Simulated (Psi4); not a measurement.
Al2Cl2F4, singlet, geometry from GFN2-xTB (such geometries of metal compounds can be far from the true shape). Base run: R2SCAN/STO-3G run with Psi4 1.11.

Input for Psi4:
```
memory 2 GB

molecule {
0 1
  Al    1.45964656   -0.00886966    0.00954025
  Al   -1.45964656    0.00886966   -0.00954025
  Cl    0.00973733    1.60173173   -0.00065421
  F     2.23181311   -0.01297337    1.45524415
  F     2.25063673   -0.01426459   -1.42594686
  Cl   -0.00973733   -1.60173173    0.00065421
  F    -2.25063673    0.01426459    1.42594686
  F    -2.23181311    0.01297337   -1.45524415
}

set basis sto-3g

energy('r2scan')
print_variables()
```

Variants of this job, named by their change:

```json
[
 {"change": "base", "ΔE vs base (eV)": "0.00", "point group used": "ci", "SCF cycles": "7"},
 {"change": "molecule keys = no_reorient", "ΔE vs base (eV)": "0.00", "point group used": "ci", "SCF cycles": "7"},
 {"change": "molecule keys = symmetry c1, no_reorient, no_com", "ΔE vs base (eV)": "0.00", "point group used": "c1", "SCF cycles": "7"},
 {"change": "jitter_ang = 0.002", "ΔE vs base (eV)": "-0.01", "point group used": "c1", "SCF cycles": "7"},
 {"change": "molecule keys = symmetry c1", "ΔE vs base (eV)": "0.00", "point group used": "c1", "SCF cycles": "7"}
]
```
